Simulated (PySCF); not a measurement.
Zero-point energy (kcal/mol) of eight silicon and germanium compounds: PBE-D3(BJ) beside PBE0-D3(BJ), computed with PySCF for isolated molecules in the bases named; differences from unrounded values. The eight are the first of their class met in an unordered collection, after screening for sound electronic states; none was chosen by its value. Each level has its own optimised geometry.

```csv
molecule,basis,PBE0-D3(BJ),PBE-D3(BJ),difference
"silylarsine (AsH₅Si), SMILES [SiH3][AsH2]",def2-TZVP,25.25,?,?
"CH8Ge2, SMILES [CH3][GeH2][GeH3]",def2-SVP,47.43,45.83,-1.60
"Si(CF3)(Cl)(H)2 (CH₂ClF₃Si), SMILES FC(F)(F)[SiH2]Cl",def2-SVP,21.11,20.15,-0.96
"C4H5FSi, SMILES [SiH3]/C=C(/C#C)F",def2-SVP,43.43,41.82,-1.61
"CH5F3Si2, SMILES [SiH2](C[SiH](F)F)F",def2-SVP,39.35,38.05,-1.30
"CH6O3Si2, SMILES C(O[SiH2][SiH2]O)=O",def2-SVP,46.78,44.97,-1.81
"C₃H₈O₂Si, SMILES [C@@H]1(CO[SiH2]C1)O",def2-SVP,69.62,?,?
"C₂H₈OSSi, SMILES CO[SiH2]SC",def2-SVP,62.32,?,?
```

Problem. Fill in the missing entries. (The exact figures need the calculation; the answer reports its results.)

Solution. 
- C₃H₈O₂Si, SMILES [C@@H]1(CO[SiH2]C1)O, PBE-D3(BJ): 67.01
- C₃H₈O₂Si, SMILES [C@@H]1(CO[SiH2]C1)O, difference: -2.61
- C₂H₈OSSi, SMILES CO[SiH2]SC, PBE-D3(BJ): 60.16
- C₂H₈OSSi, SMILES CO[SiH2]SC, difference: -2.17
- silylarsine (AsH₅Si), SMILES [SiH3][AsH2], PBE-D3(BJ): 24.39
- silylarsine (AsH₅Si), SMILES [SiH3][AsH2], difference: -0.85

PBE-D3(BJ) lies below PBE0-D3(BJ) in 8 and above it in 0 of the eight; the mean signed difference is -1.61 and the largest -2.61 kcal/mol.
